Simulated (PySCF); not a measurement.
Species: C3H9F2Si2 (doublet state).
Atom-mapped SMILES: `[CH3:1][C:2]([SiH2:3][SiH3:4])[CH:5]([F:6])[F:7]` (hydrogens: H8, H9, H10 on C1; H11, H12 on Si3; H13, H14, H15 on Si4; H16 on C5)

Structure used (GFN2-xTB), in Å, numbered top down from 1:
```xyz
16
C3H9F2Si2 angstrom
C     -1.338   -1.429   -0.762
C     -0.835   -0.379    0.160
Si     0.766   -0.445    1.074
Si     2.379    0.800   -0.075
C     -1.519    0.924    0.044
F     -1.117    1.800    1.003
F     -1.227    1.562   -1.148
H     -0.757   -2.340   -0.661
H     -2.387   -1.657   -0.550
H     -1.296   -1.095   -1.803
H      0.573    0.080    2.430
H      1.107   -1.871    1.179
H      1.989    2.197   -0.248
H      3.647    0.769    0.661
H      2.627    0.231   -1.404
H     -2.620    0.864    0.088
```

The hyperfine couplings belong to this conformer and change with its torsions.

Method: PySCF, UKS B3LYP, pcH-1 on C F H Si, non-relativistic, mean-field spin-orbit, GIAO. Geometry: GFN2-xTB, one conformer, isolated molecule. A GFN2-xTB geometry isn't a minimum of the functional, and hyperfine couplings can be far from their values at a DFT geometry. The SCF solution wasn't tested for stability.

Task: Match the computed a_iso(13C) values +92.8, -29.1, -19.7 MHz with the sites C1; C2; C5.

Result: 
| site | a_iso (MHz) | ρ(0) (bohr⁻³) | position | distance from C2 (Å) | spin population | largest \|T\| (MHz) |
| --- | --- | --- | --- | --- | --- | --- |
| C1 | -29.1 | -0.0259 | 1 bond from C2 | 1.49 | -0.08 | 2.8 |
| C2 | +92.8 | +0.0826 | largest spin population | 0.00 | +0.92 | 145.6 |
| C5 | -19.7 | -0.0175 | 1 bond from C2 | 1.48 | -0.03 | 2.2 |

Task: Match the computed a_iso(29Si) values -63.7, +45.3 MHz with the sites Si3; Si4.

Result: 
```csv
site,a_iso (MHz),ρ(0) (bohr⁻³),position,distance from C2 (Å),spin population,largest |T| (MHz)
Si3,+45.3,-0.0511,1 bond from C2,1.84,-0.05,2.2
Si4,-63.7,+0.0718,2 bonds from C2,3.43,+0.06,14.6
```

Task: The isotropic 1H couplings, averaged over equivalent nuclei, are +72.6, +34.5, +26.3, +5.5 MHz. Assign them to H8/H9/H10; H11/H12; H13/H14/H15; H16.

Result: 
```tsv
site	a_iso (MHz)	ρ(0) (bohr⁻³)	position	distance from C2 (Å)	bound to	spin population there	largest |T| (MHz)
H8/H9/H10	+72.6	+0.0163	β, 2 bonds from C2	2.13	C1	-0.08	8.3
H11/H12	+26.3	+0.0059	β, 2 bonds from C2	2.68	Si3	-0.05	5.3
H13/H14/H15	+5.5	+0.0012	γ, 3 bonds from C2	4.12	Si4	+0.06	2.4
H16	+34.5	+0.0077	β, 2 bonds from C2	2.18	C5	-0.03	8.7
```

ρ(0) is the spin density at the nucleus and T the dipolar tensor; a_iso includes a spin–orbit part; entries for several nuclei are means. The Mulliken spin populations are largest on C2 (+0.92) and C1 (-0.08). C2 is the only atom above +0.15. The angles at C2 add up to 358.1°, so it is nearly planar.

The spin density at the nucleus, in bohr⁻³, is negative for Si3 (-0.0511), C1 (-0.0259) and C5 (-0.0175), for instance. A restricted open-shell determinant has no negative spin density anywhere; here it arises because α and β orbitals differ (spin polarisation).

Means are taken over nuclei equivalent by connectivity, which assumes that they swap fast. The three 1H nuclei of mean +72.6 MHz run from 2.2 to 118.2 MHz in the frozen geometry. The three 1H nuclei of mean +5.5 MHz run from -2.4 to 20.8 MHz in the frozen geometry. The 19F value of +95.4 MHz is a mean of couplings from -6.3 to 197.1 MHz in this one geometry, not an average over conformers. The 1H value of +26.3 MHz is a mean of couplings from 4.2 to 48.4 MHz in this one geometry, not an average over conformers.

Hardware: one thread, Arm Neoverse V2 (aarch64) (shared host). Cost: 78 s wall (grids of density and orbitals included), 0.97 GiB resident at most.
